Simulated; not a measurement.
Results at the PBE0-D4/def2-TZVP geometry: HOMO energy (PBE/def2-TZVPP) -6.32 eV; HOMO–LUMO gap (ωB97M-V/def2-TZVPP) 12.99 eV; size of the dipole moment (ωB97M-V/def2-TZVPP) 0.96 D.

Each molecule was computed in one conformer, which needn't be the lowest.

**Question.** Which molecule gave them?
A. `[SiH3][Si]1(Cl)CN1`
B. `[F][AlH][CH2][SiH3]`
C. `CC(F)C=N`
D. `NC1(F)CC1`

**Answer.** D. The others give `[F][AlH][CH2][SiH3]`: -7.03, 11.00, 1.77; `CC(F)C=N`: -6.20, 12.04, 2.82; `[SiH3][Si]1(Cl)CN1`: -5.65, 10.31, 0.38.

Wall time of a run on species here: PBE0-D4/def2-TZVP vibrational analysis, 2.7 min. It ran on 2 threads of Arm Neoverse V1. Shared host; development build.
